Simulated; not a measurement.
Reactions of `[OH][SnH]([Cl])[Cl]`.

Isolated molecules relaxed with PBE0-D4/def2-TZVP; ΔE leaves out vibrations. CCSD(T)/CBS is the MP2 limit (def2-TZVPP, def2-QZVPP) plus CCSD(T) − MP2 in def2-TZVPP, frozen cores. This one scheme is used for every species. DFT in def2-TZVPP. B3LYP here is the variant with VWN-RPA as its local correlation; programs differ in this. Open shells (•) are unrestricted, without spin–orbit coupling. Elements past krypton have def2 core potentials. For Br, Ge, Sn outer-core shells are correlated without core-valence functions, which leaves a few kJ/mol of doubt a bond. Scalar relativity is left out up to krypton. One conformer a species, not always the lowest.

```tsv
reaction	B3LYP-D4 (kJ/mol)	ωB97X-V (kJ/mol)	HF/CBS(def2) (kJ/mol)	CCSD/CBS(def2) (kJ/mol)
`[OH][SnH]([Cl])[Cl]` + `[OH]`• → `[OH][Sn]([Cl])[Cl]`• + H₂O	-217	-195	-120	-199
`[OH][SnH]([Cl])[Cl]` + `C[O][Ge][F]` → `C[O][SnH]([OH])[Cl]` + `[F][Ge][Cl]`	43	46	48	43
`[OH][SnH]([Cl])[Cl]` + HBr → `[Cl][SnH]([Cl])[Br]` + H₂O	-73	-69	-78	-78
`[OH][SnH]([Cl])[Cl]` + `[NH2][SnH]([OH])[SiH2]F` → `[OH][SnH]([Cl])[SiH2]F` + `[NH2][SnH]([OH])[Cl]`	-16	-15	-17	-16
`[OH][SnH]([Cl])[Cl]` + `COCCC#N` → `C[O][SnH]([Cl])[Cl]` + `N#CCCO`	11	12	9	9
`[OH][SnH]([Cl])[Cl]` + `CO[SiH](O)S` → `C[O][Sn]([OH])([Cl])[Cl]` + `O[SiH2]S`	95	95	105	93
`[OH][SnH]([Cl])[Cl]` + `F[Si](F)(Cl)Br` → `[OH][Sn]([Cl])([Cl])[Br]` + `F[SiH](F)Cl`	-10	-5	-16	-10
`[OH][SnH]([Cl])[Cl]` + `CN[CH2][GeH3]` → `[CH3][Sn]([OH])([Cl])[Cl]` + `N[CH2][GeH3]`	-69	-67	-62	-75
`[OH][SnH]([Cl])[Cl]` + `B[CH2][AlH][CH3]` → `B[CH2][SnH]([Cl])[Cl]` + `[CH3][AlH][OH]`	-97	-94	-103	-103
`[OH][SnH]([Cl])[Cl]` + `N=[C](F)[AlH2]` → `[F][SnH]([Cl])[Cl]` + `N=[C](O)[AlH2]`	-51	-50	-52	-49
```

Q: Give the CCSD(T)/CBS values in the same order. (Estimate.)

A: the program gave: -206, 43, -76, -15, 10, 90, -11, -76, -101, -49 kJ/mol.

Largest T1 diagnostic: 0.017, for `[OH][Sn]([Cl])[Cl]`•.

Wall times of runs on species here (2 to 13 atoms): PBE0-D4/def2-TZVPP single point (30 runs), 0.2 to 7.5 s each on 2 to 4 threads, plus one NVIDIA H100 GPU for one of the runs; PBE0-D4/def2-TZVP vibrational analysis (22 runs), 0.8 s to 4.1 min each on 2 to 4 threads, plus one NVIDIA H100 GPU for one of the runs. They ran on various AMD EPYC, Arm Neoverse and Intel Xeon processors (where recorded). Some hosts and some GPUs were shared, so the times are rough. The program was a development build.
